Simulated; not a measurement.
(E)-1-chloro-1-fluoroprop-1-ene (C3H4ClF), SMILES C/C=C(/Cl)F.

Geometry optimised at B3LYP-D3(BJ)/def2-SVP.

Two levels are set side by side: PBE/def2-SVPD and PBE0/def2-SVPD. Energy differences of separate SCF runs at the same geometry; the states with an electron removed or added have multiplicity 2 and 2. Differences are taken from unrounded values.

| quantity | PBE0 |
|---|---|
| vertical ionisation energy (eV) | 9.47 |
| vertical singlet–triplet gap (eV) | 4.14 |

Question: What does PBE give, and how far is it from PBE0? (Estimate from the structure and the level; the computed values follow.)

Answer: 
```csv
quantity,PBE,PBE minus PBE0
vertical ionisation energy (eV),9.27,-0.20
vertical singlet–triplet gap (eV),4.23,0.09
```
